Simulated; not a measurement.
The numbers below are computed, except where a source is named.
Species: Mc. Configuration: [Rn] 5f14 6d10 7s2 7p1 6f2 (a chosen configuration; the ground configuration is not known). Code: a radial shooting solver on a logarithmic mesh with Libxc functionals. Model: Dirac Kohn-Sham, RPBE, spin-unpolarised, spherical densities, point nucleus; open shells are shared between the two j in proportion to 2j + 1.

Spin-orbit splittings of the eigenvalues, e(l+1/2) - e(l-1/2), with zeta = 2 splitting/(2l+1) and mean radii in bohr:

[
 {"shell": "2p", "occ.": "6", "splitting (eV)": "12760", "zeta (eV)": "8506", "<r> j=l-1/2": "0.02917", "<r> j=l+1/2": "0.04326"},
 {"shell": "3p", "occ.": "6", "splitting (eV)": "3104", "zeta (eV)": "2069", "<r> j=l-1/2": "0.09337", "<r> j=l+1/2": "0.1185"},
 {"shell": "3d", "occ.": "10", "splitting (eV)": "505.3", "zeta (eV)": "202.1", "<r> j=l-1/2": "0.1008", "<r> j=l+1/2": "0.1075"},
 {"shell": "4p", "occ.": "6", "splitting (eV)": "892.5", "zeta (eV)": "595.0", "<r> j=l-1/2": "0.2129", "<r> j=l+1/2": "0.2584"},
 {"shell": "4d", "occ.": "10", "splitting (eV)": "138.0", "zeta (eV)": "55.20", "<r> j=l-1/2": "0.2495", "<r> j=l+1/2": "0.2612"},
 {"shell": "4f", "occ.": "14", "splitting (eV)": "40.96", "zeta (eV)": "11.70", "<r> j=l-1/2": "0.2401", "<r> j=l+1/2": "0.2456"},
 {"shell": "5p", "occ.": "6", "splitting (eV)": "260.3", "zeta (eV)": "173.5", "<r> j=l-1/2": "0.4347", "<r> j=l+1/2": "0.5225"},
 {"shell": "5d", "occ.": "10", "splitting (eV)": "35.69", "zeta (eV)": "14.28", "<r> j=l-1/2": "0.5491", "<r> j=l+1/2": "0.5742"},
 {"shell": "5f", "occ.": "14", "splitting (eV)": "7.921", "zeta (eV)": "2.263", "<r> j=l-1/2": "0.6505", "<r> j=l+1/2": "0.6658"},
 {"shell": "6p", "occ.": "6", "splitting (eV)": "57.99", "zeta (eV)": "38.66", "<r> j=l-1/2": "0.9135", "<r> j=l+1/2": "1.137"},
 {"shell": "6d", "occ.": "10", "splitting (eV)": "4.988", "zeta (eV)": "1.995", "<r> j=l-1/2": "1.408", "<r> j=l+1/2": "1.502"},
 {"shell": "6f", "occ.": "2", "splitting (eV)": "0.003632", "zeta (eV)": "0.001038", "<r> j=l-1/2": "10.11", "<r> j=l+1/2": "10.17"},
 {"shell": "7p", "occ.": "1", "splitting (eV)": "7.012", "zeta (eV)": "4.674", "<r> j=l-1/2": "2.319", "<r> j=l+1/2": "3.039"},
 {"shell": "7d", "occ.": "0", "splitting (eV)": "0.2287", "zeta (eV)": "0.09148", "<r> j=l-1/2": "5.396", "<r> j=l+1/2": "5.781"}
]

Run time: the calculation behind this needed 0.4 s on one thread of Arm Neoverse N1. The host was shared, so the time is rough.
